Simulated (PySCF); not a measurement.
**Electron correlation in Fr⁷⁵⁺ (francium, charge +75)**

[Ne] 3s2, closed-shell 1S. All numbers are calculated (PySCF 2.14, the spin-free X2C one-electron Hamiltonian (Gaussian nucleus), in an uncontracted even-tempered set (16 s from 26 bohr⁻², ratio 2.5; 12 p from 34 bohr⁻², ratio 2.5; 4 d from 120 bohr⁻², ratio 2.7; 4 f from 180 bohr⁻², ratio 2.7)). Frozen: 1s2; 10 electrons correlated; the 16 highest virtual orbitals of each spin left out.

```
  level  correlation energy (mhartree)
   CCSD                        -500.85
    (T)                          -0.19
CCSD(T)                        -501.04
```

Diagnostics: T1 = 6.2e-05, D1 = 0.0002, largest double amplitude 0.021.

Cost of the coupled-cluster step: roughly 6 core-seconds, for 10 correlated electrons.

Iterations:

```
CC2 = 0
CCSD nocc = 5, nmo = 83
frozen orbitals [0, 84, 85, 86, 87, 88, 89, 90, 91, 92, 93, 94, 95, 96, 97, 98, 99]
max_cycle = 100
direct = 0
conv_tol = 1e-08
conv_tol_normt = 1e-06
diis_space = 8
diis_start_cycle = 0
Init t2, MP2 energy = -16690.8838478529  E_corr(MP2) -0.492887228492503
Init E_corr(CCSD) = -0.492887228492498
cycle = 1  E_corr(CCSD) = -0.499891018331177  dE = -0.00700378984  norm(t1,t2) = 0.00340441
cycle = 2  E_corr(CCSD) = -0.500729741410615  dE = -0.000838723079  norm(t1,t2) = 0.000431767
cycle = 3  E_corr(CCSD) = -0.500847327866594  dE = -0.000117586456  norm(t1,t2) = 5.57619e-05
cycle = 4  E_corr(CCSD) = -0.500847266013565  dE = 6.18530287e-08  norm(t1,t2) = 2.05887e-07
cycle = 5  E_corr(CCSD) = -0.500847265590452  dE = 4.23113322e-10  norm(t1,t2) = 7.75153e-10
CCSD converged
E(CCSD) = -16690.89180788996  E_corr = -0.5008472655904519
CCSD(T) correction = -0.000192855289235477
```

At this charge the one-electron X2C treatment keeps the bare 1/r₁₂, with no two-electron picture change or Breit term. The effect here is smaller than on the frozen 1s shell; and a scalar Hamiltonian misses the large spin-orbit splitting of the p shells, which matters for ns² → np² pairs.
